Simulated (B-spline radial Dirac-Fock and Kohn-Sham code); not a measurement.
**Binding energies of Th⁸³⁺**

System: thorium as Th⁸³⁺, 1s2 2s2 2p3; nuclear rms radius 5.7848 fm (A = 232).

Level of theory: multi-electron Dirac-Fock with separately optimised hole states, Breit and Lamb-shift corrections added in first order; a radial B-spline solver. Electron correlation is not included. Energies are counted from the vacuum level.

All terms are in eV, carry their sign (relaxation lowers the binding energy) and add up to the binding energy; ⟨r⟩ is the mean radius of the orbital in the initial state.

```
 subshell  −ε (Koopmans)  relaxation    Gaunt  retardation  self-energy  vacuum polarisation  binding energy  ⟨r⟩ (bohr)
   K (1s)       120521.9      -17.25  -403.49        22.23      -315.52                76.17        119884.1       0.014
  L1 (2s)        29530.6       -1.77   -48.78         3.57       -54.13                12.47         29442.0       0.057
L2,3 (2p)        26646.9       -2.04   -58.90        12.51        -5.98                 0.39         26592.9       0.055
```

For the deepest level, K (1s), the Breit terms make up -0.318 % of the binding energy, QED -0.200 % and orbital relaxation -0.014 %.

Going to the tabulated ground configuration of the next ion removes an electron from L2,3 (2p), computed at 26592.9 eV. NIST lists 25360 ± 190 eV as the ionisation energy of this species (theoretical), -1232.89 eV from the computed value. Where a p, d or f shell is open in either ion the computed value averages over both j values and all terms, while the table refers to the lowest levels; that difference holds spin-orbit splitting (largest in heavy or highly charged ions), term energies where several electrons share open shells, and correlation, and it can reach 10 % or more.
